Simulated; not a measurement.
Values are calculated unless marked as measured or tabulated.
Neutral promethium, 61 electrons, occupied as [Xe] 4f5 6s2. Level of theory: Dirac Kohn-Sham, PBEsol, spin-unpolarised, spherical densities, point nucleus; open shells are shared between the two j in proportion to 2j + 1 (a radial shooting solver on a logarithmic mesh with Libxc functionals).

Spin-orbit splittings of the eigenvalues, e(l+1/2) - e(l-1/2), with zeta = 2 splitting/(2l+1) and mean radii in bohr:

shell,occ.,splitting (eV),zeta (eV),<r> j=l-1/2,<r> j=l+1/2
2p,6,559.9,373.3,0.08246,0.08898
3p,6,112.6,75.04,0.2499,0.2625
3d,10,24.40,9.761,0.2339,0.2379
4p,6,24.62,16.42,0.6082,0.6369
4d,10,4.376,1.750,0.6826,0.6929
4f,5,0.4697,0.1342,1.056,1.080
5p,6,3.287,2.191,1.629,1.725

Run time: the run behind this needed 0.23 s of wall time on one thread (processor not recorded).
